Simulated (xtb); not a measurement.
C₅H₉O₃, charge -1, singlet, at a GFN2-xTB geometry (a state made from the parent by changing its charge). Base run: GFN2-xTB run with xtb 6.7.1.

Here is a job for xtb.
```
$ xtb mol.xyz --gfn 2 --chrg -1 --uhf 0 --json

# file mol.xyz
17

C      2.76428167     0.02032316     0.86952861
C      1.61935046    -0.12416121    -0.12695538
O      1.74840559    -0.69107871    -1.19529565
O      0.53081980     0.45026855     0.33963106
C     -0.73141036     0.25234398    -0.30773061
C     -1.46598556     1.57603375    -0.39246745
C     -1.62289177    -0.78122846     0.52706274
O     -2.82637619    -0.90020259     0.05958777
H      3.71423001    -0.00073276     0.34211685
H      2.65562580     0.94510300     1.42887293
H      2.72735988    -0.81634912     1.56509304
H     -0.56533635    -0.16719652    -1.30447630
H     -1.41389722     2.08334797     0.56928856
H     -1.06289584     2.22800338    -1.16842192
H     -2.50371578     1.32524240    -0.60645914
H     -0.99847619    -1.73438772     0.52675964
H     -1.55575428    -0.39479586     1.59921369
```

Each row names what was changed in the base input (with any setting that the change needs).

```json
[
 {"change": "base", "ΔE vs base (kcal/mol)": "0.000", "SCF cycles": "12"},
 {"change": "charge = 0; multiplicity = 4", "ΔE vs base (kcal/mol)": "296.7", "SCF cycles": "19"},
 {"change": "charge = -1; multiplicity = 5", "ΔE vs base (kcal/mol)": "350.6", "SCF cycles": "19"},
 {"change": "charge = 1; multiplicity = 1", "ΔE vs base (kcal/mol)": "496.8", "SCF cycles": "22"},
 {"change": "charge = 0; multiplicity = 2", "ΔE vs base (kcal/mol)": "171.7", "SCF cycles": "12"},
 {"change": "charge = -2; multiplicity = 2", "ΔE vs base (kcal/mol)": "34.60", "SCF cycles": "11"},
 {"change": "charge = -1; multiplicity = 3", "ΔE vs base (kcal/mol)": "96.5", "SCF cycles": "19"}
]
```

All states are at the same geometry, so the differences are vertical. In GFN-xTB differences between charges lack an empirical shift and aren't ionisation energies, and spin states lack spin polarisation.
